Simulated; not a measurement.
Reactions of C3H8BFO2 (`CC(C)OB(O)F`).

Isolated molecules relaxed with PBE0-D4/def2-TZVP; ΔE leaves out vibrations. CBS: MP2 limit from def2 TZ/QZ plus the TZ coupled-cluster correction, frozen cores. This one scheme is used for every species, atoms too. Functionals use def2-TZVPP. Open shells (•) are unrestricted, without spin–orbit coupling. Spin–orbit coupling would lower the free atoms: a little for B, C, F, O. Elements past krypton have def2 core potentials. Bonds to Zr are less sure, by a few kJ/mol each and by 10 to 20 or more in all where they break to atoms, as the def2 sets lack core-valence functions. One conformer a species, not always the lowest.

```
                                                                                reaction  HF/CBS(def2) (kJ/mol)  PBE0-D4 (kJ/mol)
                                            `CC(C)OB(O)F` → B• + 3 C• + F• + 8 H• + 2 O•                   4767              6391
                                              `CC(C)OB(O)F` + HCl → `CC(C)OB(O)Cl` + H–F                     78                51
                                               `CC(C)OB(O)F` + H₂S → `CC(C)OB(F)S` + H₂O                     85                61
                                                       `CC(C)OB(O)F` → `OB(O)F` + `C=CC`                     49                83
                                               `CC(C)OB(O)F` + NH₃ → `CC(C)OB(N)F` + H₂O                     31                23
                                                       `CC(C)OB(O)F` → `OBF` + `CC(C)=O`                    171               198
`CC(C)OB(O)F` + `C[O][Zr]([NH2])([Cl])[O]C` → `C[O][Zr]([Cl])([NH]C(C)C)[O]C` + `OB(O)F`                     10               -13
                              `CC(C)OB(O)F` + `[OH][AlH2]` → `CC(C)[O][AlH2]` + `OB(O)F`                      6                 5
```

Problem. Give the CCSD(T)/CBS values in the same order. (Best estimate.)

Solution. The program gave: 6374, 52, 62, 70, 24, 196, -14, 9 kJ/mol.

Largest T1 diagnostic: 0.016, for `C[O][Zr]([NH2])([Cl])[O]C`.

Wall-clock times of runs on species here (2 to 24 atoms): PBE0-D4/def2-TZVPP single point (17 runs), 0.15 to 19 s each on 2 to 4 threads, plus one NVIDIA H100 GPU for 6 of the runs; PBE0-D4/def2-TZVP vibrational analysis (13 runs), 0.8 s to 4.4 min each on 2 to 4 threads, plus one NVIDIA H100 GPU for 2 of the runs. They ran on AMD EPYC 7R13 or Arm Neoverse V1 (where recorded). Some hosts and some GPUs were shared, and the program was a development build.
